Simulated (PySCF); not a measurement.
Dipole moment (D) of eight silicon and germanium compounds: PBE beside B3LYP, computed with PySCF for isolated molecules in the bases named; differences from unrounded values. The eight are the first of their class met in an unordered collection, after screening for sound electronic states; none was chosen by its value, except that the dipole had to exceed 0.05 D. Each molecule has one DFT geometry for both levels.

```json
[
 {"molecule": "C2H10FNSi2, SMILES FC[SiH2]NC[SiH3]", "basis": "def2-TZVP", "B3LYP": "1.12"},
 {"molecule": "CH13NSi4, SMILES [SiH3]NC[SiH2][SiH2][SiH3]", "basis": "def2-TZVP", "B3LYP": "0.58"},
 {"molecule": "CH6O2Si2, SMILES C(=O)O[SiH2][SiH3]", "basis": "def2-TZVP", "B3LYP": "1.44"},
 {"molecule": "CH₆BClOSi, SMILES O(C)B([SiH3])Cl", "basis": "def2-TZVP", "B3LYP": "2.53"},
 {"molecule": "ClH6NOSi2, SMILES O[Si@H](Cl)N[SiH3]", "basis": "def2-TZVP", "B3LYP": "2.06"},
 {"molecule": "GeH6O2Si, SMILES [OH][GeH]([OH])[SiH3]", "basis": "def2-TZVP", "B3LYP": "0.37"},
 {"molecule": "C₂H₅ClSi₂, SMILES ClC1=C[SiH2][SiH2]1", "basis": "def2-TZVP", "B3LYP": "1.28"},
 {"molecule": "Si(F)2(Cl)(Et) (C2H5ClF2Si), SMILES CC[Si](F)(F)Cl", "basis": "def2-TZVP", "B3LYP": "2.52"}
]
```

### Question
Estimate the PBE values and say how PBE differs from B3LYP over the set. (An estimate is asked for; the answer gives what the named calculation found.)

### Answer

```tsv
molecule	PBE	difference
C2H10FNSi2, SMILES FC[SiH2]NC[SiH3]	0.99	-0.13
CH13NSi4, SMILES [SiH3]NC[SiH2][SiH2][SiH3]	0.62	0.04
CH6O2Si2, SMILES C(=O)O[SiH2][SiH3]	1.38	-0.06
CH₆BClOSi, SMILES O(C)B([SiH3])Cl	2.45	-0.08
ClH6NOSi2, SMILES O[Si@H](Cl)N[SiH3]	2.03	-0.03
GeH6O2Si, SMILES [OH][GeH]([OH])[SiH3]	0.28	-0.09
C₂H₅ClSi₂, SMILES ClC1=C[SiH2][SiH2]1	1.08	-0.20
Si(F)2(Cl)(Et) (C2H5ClF2Si), SMILES CC[Si](F)(F)Cl	2.46	-0.06
```
PBE lies below B3LYP in 7 and above it in 1 of the eight; the mean signed difference is -0.08 and the largest -0.20 D.
